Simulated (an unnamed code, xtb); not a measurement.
One start relaxed at several levels (xtb for GFN2-xTB, else the unnamed code in def2-TZVP; the unnamed code runs restricted): Cl3H5Si3, drawn as [SiH3][SiH2][Si](Cl)(Cl)Cl.

```xyz
11

Cl    -1.2869     0.2632    -2.5725
Si    -0.5060     1.4044    -1.0007
Si     0.9520     0.1715     0.1540
Si    -0.1014    -1.6199     0.9676
Cl    -2.0604     2.0069     0.2657
Cl     0.4647     3.0909    -1.7723
H      1.4977     0.9685     1.2624
H      2.0417    -0.2582    -0.7342
H      0.8476    -2.4428     1.7317
H     -1.1960    -1.1802     1.8453
H     -0.6531    -2.4042    -0.1470
```
Charge 0, spin multiplicity 1.

Bonds are judged by distance (1.2 times the sum of covalent radii, 1.32 for bridging hydrogen, 1.5 where pieces are held stiffly; atoms across a flat four-ring of two O, N, S or halogen bridges, and doubly bridged s-block atoms, are not joined).

```tsv
level	first stationary point	lowering from it (kcal/mol)	final structure	point group	Cl–Si bonds (Å)	Si–Si bonds (Å)	Si–H bonds (Å)	lowest mode (cm⁻¹)	rough cost (core-s, shared machine)
GFN2-xTB	very flat minimum (lowest mode 14 cm⁻¹; its symmetry is not resolved)	0.0	same bonds	Cs	2.028 to 2.040	2.325 to 2.327	1.465 to 1.471	14	-
PBE	minimum	0.0	same bonds	Cs	2.063 to 2.065	2.342 to 2.351	1.494 to 1.497	26	700
PBE0	minimum	0.0	same bonds	Cs	…	…	…	26	1000
```

Question: Estimate the withheld PBE0 entries.

Answer: 
- PBE0, Cl–Si bonds (Å): 2.045 to 2.047
- PBE0, Si–Si bonds (Å): 2.332 to 2.342
- PBE0, Si–H bonds (Å): 1.485 to 1.488

GFN2-xTB: Another start of this set ends 10.8 kcal/mol lower at this level (Cl[SiH2][SiH](Cl)[SiH2]Cl; C1).
